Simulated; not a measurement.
**Nudged elastic band run: Si$_{16}$H$_{6}$S**

The input (input.yaml):

```yaml
crystal:
  lattice:
    - [7.67918, 0.0, 0.0]
    - [3.83959, 6.650365, 0.0]
    - [0.0, 0.0, 16.418765]
  atoms:
    - { symbol: H, position: [0.1666667, 0.1666667, 0.0609059] }
    - { symbol: H, position: [0.6666667, 0.1666667, 0.0609059] }
    - { symbol: H, position: [0.1666667, 0.6666667, 0.0609059] }
    - { symbol: H, position: [0.6666667, 0.6666667, 0.0609059] }
    - { symbol: Si, position: [0.1666667, 0.1666667, 0.1522648] }
    - { symbol: Si, position: [0.6666667, 0.1666667, 0.1522648] }
    - { symbol: Si, position: [0.1666667, 0.6666667, 0.1522648] }
    - { symbol: Si, position: [0.6666667, 0.6666667, 0.1522648] }
    - { symbol: Si, position: [-0.16562405, 0.33391932, 0.19533545] }
    - { symbol: Si, position: [0.33169809, 0.33407502, 0.19695132] }
    - { symbol: Si, position: [-0.16764809, 0.83557138, 0.19976824] }
    - { symbol: Si, position: [0.33871584, 0.82306333, 0.20602222] }
    - { symbol: Si, position: [-0.19173781, 0.37999054, 0.33530819] }
    - { symbol: Si, position: [0.31436788, 0.36716024, 0.33774154] }
    - { symbol: Si, position: [-0.20031826, 0.87816823, 0.34195617] }
    - { symbol: Si, position: [0.30760295, 0.91881258, 0.35396961] }
    - { symbol: Si, position: [-0.03573773, 0.04967059, 0.38669462] }
    - { symbol: Si, position: [0.48817577, 0.05862931, 0.41250589] }
    - { symbol: Si, position: [-0.0214561, 0.54155456, 0.38407946] }
    - { symbol: Si, position: [0.45585596, 0.57655677, 0.34177072] }
    - { symbol: S, position: [0.97121261, 0.49670358, 0.51365203] }
    - { symbol: H, position: [1.0504998, 0.61351145, 0.53492661] }
    - { symbol: H, position: [0.95938541, 1.05396959, 0.47849904] }
basis:
  ecutwfc: 420.0
kpoints:
  mp_grid: { grid: [2, 2, 1] }
hamiltonian:
  xc: pbesol
  pseudopotentials: { kind: paw, paw: { folder: soft_1 } }
scf:
  occupations: { method: gaussian, width: 0.05 }
  lower_state_search: "off"
neb:
  images: 7
  f_tol: 0.05
  initial_path: idpp
  max_iterations: 16
  optimiser: fire
  spring: 2.0
  constraints: [{ sites: [0, 1, 2, 3, 4, 5, 6, 7] }]
  final_atoms:
    - { symbol: H, position: [0.16666666, 0.16666666, 0.06090592] }
    - { symbol: H, position: [0.66666664, 0.16666666, 0.06090592] }
    - { symbol: H, position: [0.16666666, 0.66666663, 0.06090592] }
    - { symbol: H, position: [0.66666664, 0.66666663, 0.06090592] }
    - { symbol: Si, position: [0.16666666, 0.16666666, 0.1522648] }
    - { symbol: Si, position: [0.66666664, 0.16666666, 0.1522648] }
    - { symbol: Si, position: [0.16666666, 0.66666663, 0.1522648] }
    - { symbol: Si, position: [0.66666664, 0.66666663, 0.1522648] }
    - { symbol: Si, position: [-0.16543565, 0.3339043, 0.19753213] }
    - { symbol: Si, position: [0.3315968, 0.33392093, 0.19571064] }
    - { symbol: Si, position: [-0.16798524, 0.83565967, 0.19911591] }
    - { symbol: Si, position: [0.3378751, 0.82329303, 0.20589101] }
    - { symbol: Si, position: [-0.18311268, 0.36373135, 0.33887763] }
    - { symbol: Si, position: [0.30659665, 0.37966235, 0.33594682] }
    - { symbol: Si, position: [-0.18210267, 0.87722263, 0.34080623] }
    - { symbol: Si, position: [0.2747572, 0.91494753, 0.35371565] }
    - { symbol: Si, position: [-0.04640239, 0.05260115, 0.41159371] }
    - { symbol: Si, position: [0.48337991, 0.04956367, 0.38710224] }
    - { symbol: Si, position: [-0.02654172, 0.54278736, 0.38471255] }
    - { symbol: Si, position: [0.46608078, 0.57234925, 0.34291538] }
    - { symbol: S, position: [0.97706632, 0.52505914, 0.51606248] }
    - { symbol: H, position: [0.48469145, 1.05293154, 0.47880397] }
    - { symbol: H, position: [0.98414021, 0.69818008, 0.52385633] }
  order_check: false
```

Launched with:

```bash
$ dft run input.yaml --threads 1 --pin off --max-ram 3072MiB --backend cpu --events-out ev --progress --plain --runs-dir out
```

Output, in part (warnings, iteration lines):

```
NEB end point (image 0): max|allowed force component| = 1.264e-2 eV/Å (the criterion of neb.relax_end_points is 1.000e-2)
NEB end point (image 8): max|allowed force component| = 2.972e-2 eV/Å (the criterion of neb.relax_end_points is 1.000e-2)
NEB iter   1: max|band force component| = 2.848e0 eV/Å  barrier→ = 4.9141 eV  barrier← = 4.9468 eV  Δτ_max = 0.0524 Å  (100 SCF iters)
NEB iter   2: max|band force component| = 3.022e0 eV/Å  barrier→ = 4.7466 eV  barrier← = 4.7793 eV  Δτ_max = 0.1033 Å  (55 SCF iters)
NEB iter   3: max|band force component| = 3.024e0 eV/Å  barrier→ = 4.4592 eV  barrier← = 4.4919 eV  Δτ_max = 0.1546 Å  (59 SCF iters)
NEB iter   4: max|band force component| = 4.472e0 eV/Å  barrier→ = 4.0606 eV  barrier← = 4.0933 eV  Δτ_max = 0.0785 Å  (60 SCF iters)
NEB iter   5: max|band force component| = 2.703e0 eV/Å  barrier→ = 3.8959 eV  barrier← = 3.9286 eV  Δτ_max = 0.0885 Å  (50 SCF iters)
NEB iter   6: max|band force component| = 2.429e0 eV/Å  barrier→ = 3.5706 eV  barrier← = 3.6033 eV  Δτ_max = 0.0380 Å  (54 SCF iters)
NEB iter   7: max|band force component| = 2.224e0 eV/Å  barrier→ = 3.4006 eV  barrier← = 3.4333 eV  Δτ_max = 0.0725 Å  (47 SCF iters)
NEB iter   8: max|band force component| = 1.927e0 eV/Å  barrier→ = 3.0500 eV  barrier← = 3.0827 eV  Δτ_max = 0.0318 Å  (52 SCF iters)
NEB iter   9: max|band force component| = 1.930e0 eV/Å  barrier→ = 2.8678 eV  barrier← = 2.9006 eV  Δτ_max = 0.0645 Å  (45 SCF iters)
NEB iter  10: max|band force component| = 1.877e0 eV/Å  barrier→ = 2.5024 eV  barrier← = 2.5351 eV  Δτ_max = 0.0333 Å  (49 SCF iters)
NEB iter  11: max|band force component| = 1.814e0 eV/Å  barrier→ = 2.3274 eV  barrier← = 2.3601 eV  Δτ_max = 0.0666 Å  (43 SCF iters)
NEB iter  12: max|band force component| = 1.666e0 eV/Å  barrier→ = 2.0517 eV  barrier← = 2.0844 eV  Δτ_max = 0.0972 Å  (48 SCF iters)
NEB iter  13: max|band force component| = 1.550e0 eV/Å  barrier→ = 1.7716 eV  barrier← = 1.8043 eV  Δτ_max = 0.1150 Å  (49 SCF iters)
NEB iter  14: max|band force component| = 1.764e0 eV/Å  barrier→ = 1.4232 eV  barrier← = 1.4560 eV  Δτ_max = 0.1156 Å  (51 SCF iters)
NEB iter  15: max|band force component| = 2.348e0 eV/Å  barrier→ = 1.1106 eV  barrier← = 1.1433 eV  Δτ_max = 0.1271 Å  (53 SCF iters)
NEB iter  16: max|band force component| = 2.823e0 eV/Å  barrier→ = 0.9285 eV  barrier← = 0.9613 eV  Δτ_max = 0.1406 Å  (52 SCF iters)
Error: NEB band did not converge after 16 iterations: max|band force component| = 2.82e0 eV/Å (threshold 5.0e-2); raise `neb.max_iterations` in a new run, which can start from the last band evaluated (`neb.initial_path`, with `crystal.atoms` and `neb.final_atoms` set to its first and last images), …
```

It did not converge within its limit. The band didn't meet its force threshold, so its energies are provisional: the largest band force was still 2.82 eV/Å, and over the last iterations the top moved between 0.93 and 1.42 eV. Limits of this set-up: thin slab, slab without dipole correction, no dispersion correction for a molecule that may bind weakly, PAW files made for another functional.

Final band (atoms are numbered from 1 in the order of the input):

| image | path coordinate (Å) | energy (eV) | Si17–H23 (Å) | S21–H22 (Å) | Si18–H22 (Å) |
| --- | --- | --- | --- | --- | --- |
| 0 | 0.00 | 0.00 | 1.51 | 1.36 | 4.38 |
| 1 | 0.65 | 0.03 | 1.51 | 1.37 | 3.97 |
| 2 | 1.35 | 0.05 | 1.51 | 1.36 | 3.50 |
| 3 | 2.07 | 0.16 | 1.52 | 1.38 | 3.01 |
| 4 | 2.94 | 0.75 | 1.51 | 1.66 | 2.14 |
| 5 | 3.83 | 0.93 | 1.47 | 2.84 | 1.43 |
| 6 | 4.88 | 0.69 | 2.09 | 2.90 | 1.49 |
| 7 | 5.84 | 0.11 | 2.87 | 3.49 | 1.51 |
| 8 | 6.62 | -0.03 | 3.20 | 3.82 | 1.51 |

Run time: 23 min on 1 thread of Intel(R) Xeon(R) Platinum 8259CL CPU @ 2.50GHz (Skylake/Cascade Lake) (shared host), peak memory 1.6 GiB.
